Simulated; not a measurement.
Results of a calculation; reference values are marked as such.
Species: No IV. Configuration: [Rn] 5f13. Level of theory: scalar-relativistic Kohn-Sham, PBEsol, spin-polarised, spherical densities, finite nucleus; open shells are filled with parallel spins first (spin-orbit coupling, left out, can overturn this in heavy ions); Fermi nuclear charge, rms radius 5.9 fm (estimated from 0.836 A^(1/3) + 0.57 fm) (a radial shooting solver on a logarithmic mesh with Libxc functionals).

Normalised radial functions P(r) = r R(r), r in bohr:

r,5f down
0.001372,0.0000
0.001584,0.0000
0.00183,0.0000
0.002113,0.0000
0.002441,0.0000
0.002841,0.0000
0.003281,0.0000
0.00379,0.0000
0.004377,0.0000
0.005095,0.0000
0.005884,0.0000
0.006795,0.0001
0.007848,0.0001
0.009063,0.0002
0.01055,0.0003
0.01219,0.0006
0.01407,0.0009
0.01625,0.0015
0.01892,0.0026
0.02185,0.0042
0.02524,0.0067
0.02914,0.0107
0.03366,0.0169
0.03918,0.0270
0.04525,0.0413
0.05226,0.0620
0.06036,0.0912
0.07026,0.1335
0.08115,0.1861
0.09371,0.2516
0.1082,0.3280
0.125,0.4104
0.1455,0.4934
0.168,0.5538
0.1941,0.5790
0.2241,0.5511
0.2609,0.4488
0.3013,0.2775
0.348,0.0420
0.4019,-0.2358
0.4642,-0.5218
0.5404,-0.7892
0.6241,-0.9732
0.7207,-1.0686
0.8323,-1.0738
0.969,-0.9982
1.119,-0.8749
1.292,-0.7265
1.493,-0.5738
1.724,-0.4313
2.007,-0.3014
2.318,-0.2019
2.676,-0.1266
3.091,-0.0736
3.598,-0.0376
4.156,-0.0177
4.799,-0.0073

5f down: eigenvalue -36.426 eV, 1 radial node at r = 0.356 bohr, <r> = 1.01 bohr, 90 % of the charge inside 1.60 bohr.

Run time: the calculation behind this took 0.38 s of wall time on one thread (processor not recorded).
